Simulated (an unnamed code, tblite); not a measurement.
Ion pair family: gap (eV) at several levels, gas phase, relaxed structures; the unnamed code, xTB through tblite. Core potentials for I in the def2 sets, no spin–orbit coupling. The structures are stationary points that may keep the symmetry of their start.

```csv
species,state,geometry,GFN2-xTB,PBE-D4/def2-SVP,PBE-D4/def2-TZVP,r2SCAN-D4/def2-TZVP,PBE0-D4/def2-SVP,PBE0-D4/def2-TZVP
tetramethylammonium trifluoroacetate (C6H12F3NO2),singlet,PBE0-D4/def2-SVP,4.82,3.79,3.83,4.75,6.45,6.32
dimethylphenylsulfonium mesylate (C9H14O3S2),singlet,PBE0-D4/def2-SVP,2.93,2.62,2.92,3.38,5.09,5.33
1-butyl-3-methylimidazolium iodide (C8H15IN2),singlet,PBE-D4/def2-SVP,1.90,2.72,2.81,3.17,4.55,4.57
1-butyl-3-methylimidazolium dicyanamide (C10H15N5),singlet,r2SCAN-D4/def2-SVP,1.00,2.32,2.51,2.90,4.46,4.62
```

Question: Estimate the rows for diphenyliodonium bromide (C12H10BrI) (singlet, PBE-D4/def2-SVP geometry); 1-ethyl-3-methylimidazolium tetrafluoroborate (C6H11BF4N2) (singlet, PBE-D4/def2-SVP geometry).

Answer: 
```json
{"species": "diphenyliodonium bromide (C12H10BrI)", "state": "singlet", "geometry": "PBE-D4/def2-SVP", "GFN2-xTB": "1.35", "PBE-D4/def2-SVP": "1.27", "PBE-D4/def2-TZVP": "1.39", "r2SCAN-D4/def2-TZVP": "1.59", "PBE0-D4/def2-SVP": "2.88", "PBE0-D4/def2-TZVP": "2.94"}
{"species": "1-ethyl-3-methylimidazolium tetrafluoroborate (C6H11BF4N2)", "state": "singlet", "geometry": "PBE-D4/def2-SVP", "GFN2-xTB": "3.68", "PBE-D4/def2-SVP": "4.57", "PBE-D4/def2-TZVP": "4.89", "r2SCAN-D4/def2-TZVP": "5.46", "PBE0-D4/def2-SVP": "7.36", "PBE0-D4/def2-TZVP": "7.26"}
```

Over the 6 species that have every level, the mean is 2.62 at GFN2-xTB, 2.88 at PBE-D4/def2-SVP, 3.06 at PBE-D4/def2-TZVP, 3.54 at r2SCAN-D4/def2-TZVP, 5.13 at PBE0-D4/def2-SVP, 5.17 at PBE0-D4/def2-TZVP. Orbital gaps grow with the share of exact exchange and aren't one observable across functionals.

Run times: r2SCAN-D4/def2-SVP relaxation in the unnamed code (30 atoms), 4.5 min on 4 threads. The hosts were shared, so the times are rough. The unnamed code was a development build.
